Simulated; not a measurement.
## Molecular dynamics of ClF2H3W

input.yaml

```yaml
crystal:
  periodic: [false, false, false]
  atoms:
    - { symbol: W, position_ang: [0.280828, 0.280828, 0.268349] }
    - { symbol: Cl, position_ang: [-0.316624, -0.316624, 2.391512] }
    - { symbol: F, position_ang: [1.998205, -0.260474, -0.285179] }
    - { symbol: F, position_ang: [-0.260474, 1.998205, -0.285179] }
    - { symbol: H, position_ang: [-1.326623, -0.088886, -0.063814] }
    - { symbol: H, position_ang: [-0.088886, -1.326623, -0.063814] }
    - { symbol: H, position_ang: [-0.156426, -0.156426, -1.291874] }
basis:
  gaussian: { orbitals: def2-SVP }
hamiltonian:
  xc: pbe
  dispersion: d4
md:
  timestep: 4.0
  n_steps: 40
  ensemble: nvt_nose_hoover
  temperature: 3000.0
  initial_velocities: maxwell_boltzmann
  seed: 544808
```

Command:

```bash
$ dft run input.yaml --threads 1 --pin off --max-ram 2048MiB --backend cpu --events-out ev --progress --plain --runs-dir out
```

It starts from a relaxed structure.

Output, in part (step lines, the closing report, with atoms numbered from 0):

```
md step     0: t =     0.00 fs  T =  3000.0 K  F+E_penalty+E_count = -19816.08905921 eV  E_kin = 1.938900 eV  conserved = -19814.15015922 eV  (32 SCF iters)
[... lines left out ...]
Total energy: -19810.65120175 eV, -728.0280035226 hartree
Atom 0 at     0.278167     0.257268     0.326389 Å, force    -1.539969    -2.974858    -0.323484 eV/Å
Atom 1 at    -0.345878    -0.539756     2.346499 Å, force    -0.057459     0.059878    -0.112829 eV/Å
Atom 2 at     2.157308     0.402987     0.387219 Å, force     0.013701    -0.061904     0.007631 eV/Å
Atom 3 at     0.278658     1.712609    -0.773129 Å, force    -0.317422     1.230331    -1.026451 eV/Å
Atom 4 at    -1.441287    -0.268891    -0.610042 Å, force     1.254445     0.345842     0.492672 eV/Å
Atom 5 at    -0.589536    -1.116857    -0.690946 Å, force     0.646428     1.400894     0.962072 eV/Å
Atom 6 at   -11.187026     4.836046   -12.597241 Å, force     0.000275    -0.000183     0.000388 eV/Å
Dipole moment:     1.004940    -0.639855     1.504726 e Å
```

The steps, from the saved trajectory:

```
time (fs)  T (K)  potential energy less start (eV)  conserved less start (meV/atom)
        0   3000                             0.000                             0.00
        4   2045                             0.964                            49.45
        8   1476                             1.298                            44.51
       12   1562                             1.272                            48.36
       16   2139                             0.957                            55.92
       20   1963                             1.225                            77.05
       24   1469                             1.608                            85.07
       28   2074                             1.062                            61.67
       32   2752                             1.172                           138.05
       36   3450                             1.667                           270.43
       40   2007                             2.582                           265.59
       44   1492                             2.901                           261.86
       48   1602                             2.911                           271.87
       52   2816                             2.091                           264.00
       56   4089                             1.280                           261.12
       60   3770                             1.305                           230.27
       64   1687                             3.027                           280.66
       68   1663                             3.044                           278.59
       72   2233                             2.429                           240.43
       76   3601                             2.012                           302.42
       80   3637                             3.084                           453.09
       84   3040                             3.569                           461.94
       88   2711                             3.873                           470.23
       92   1838                             3.098                           275.02
       96   1813                             3.349                           305.08
      100   2648                             2.811                           300.65
      104   3450                             2.038                           257.62
      108   6050                             2.886                           608.52
      112  14513                             3.690                          1486.07
      116  12423                             4.914                          1455.15
      120  11878                             5.151                          1438.57
      124  11316                             5.503                          1447.37
      128  11134                             5.453                          1443.80
      132  10826                             5.466                          1446.48
      136  10489                             5.359                          1438.33
      140  10140                             5.308                          1445.10
      144  10050                             4.906                          1433.54
      148   9202                             5.082                          1440.00
      152   8286                             5.286                          1444.65
      156   7476                             5.472                          1454.12
      160   6953                             5.438                          1455.37
```

The run went to its last step. The conserved energy changed by up to 1500 meV per atom, so the integration failed: the time step of 4 fs is too long for the fastest motions that this run met, and the later frames carry no physical meaning.

Parted: W1–H7 1.68 → 17.87 Å. It ends as ClF2H2W + H. Pairs count as bonded within 1.25 times the sum of covalent radii (0.12 Å more for H–H).

Last frame:

```xyz
7
Properties=species:S:1:pos:R:3
W 0.278 0.257 0.326
Cl -0.346 -0.540 2.346
F 2.157 0.403 0.387
F 0.279 1.713 -0.773
H -1.441 -0.269 -0.610
H -0.590 -1.117 -0.691
H -11.187 4.836 -12.597
```

Time of the run: 3.2 min on 1 thread of Arm Neoverse V1 (shared host), peak memory 0.17 GiB.
